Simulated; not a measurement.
Reactions of C$_{2}$H$_{8}$B$_{2}$, SMILES `CBBC`.

Program: an electronic-structure code. Geometries: PBE0-D4/def2-TZVP. ΔE: electronic, gas phase. CBS: MP2 limit from def2 TZ/QZ plus the TZ coupled-cluster correction, frozen cores. This one scheme is used for every species. Functionals use def2-TZVPP. def2 core potentials past Kr. For In, V outer-core shells are correlated without core-valence functions, which leaves a few kJ/mol of doubt a bond. Scalar relativity is left out up to krypton. One conformer a species, not always the lowest.

```csv
reaction,CCSD(T)/CBS(def2) (eV)
`CBBC` + `OB(S)Cl` → `CSB(O)Cl` + `BBC`,0.53
`CBBC` + `N=C[SiH3]` → `C/N=C\[SiH3]` + `BBC`,?
`CBBC` + `[NH]=[V]([F])([Cl])[Cl]` → `CBBF` + `[CH3][V](=[NH])([Cl])[Cl]`,0.01
`CBBC` + `BNC` → `BN(C)BC` + `BC`,?
`CBBC` + H–F → `CBBF` + CH₄,-1.32
`CBBC` → `BBCC`,?
`CBBC` → `BCCB`,0.34
`CBBC` + `COB(Cl)Cl` → `CBBOC` + `CB(Cl)Cl`,-0.06
`CBBC` + `[NH2][InH2]` → `CB[BH][InH][NH2]` + CH₄,-0.26
`CBBC` + H₂S → `CBS` + `BC`,-1.13
```

Q: Fill in the missing values. (An estimate is asked.)

A: the program gave: `CBBC` + `N=C[SiH3]` → `C/N=C\[SiH3]` + `BBC`: +0.67 eV; `CBBC` + `BNC` → `BN(C)BC` + `BC`: -1.13 eV; `CBBC` → `BBCC`: +0.55 eV.

Largest T1 diagnostic: 0.031, for `[NH]=[V]([F])([Cl])[Cl]`, so its coupled-cluster energy is less sure.

Wall times of runs on species here (2 to 14 atoms): PBE0-D4/def2-TZVPP single point (23 runs), 0.15 to 4.5 s each; PBE0-D4/def2-TZVP vibrational analysis (21 runs), 1.2 s to 3.3 min each. They ran on 2 to 4 threads of various AMD EPYC, Arm Neoverse and Intel Xeon processors (where recorded). Some hosts were shared with other jobs. The program was a development build.
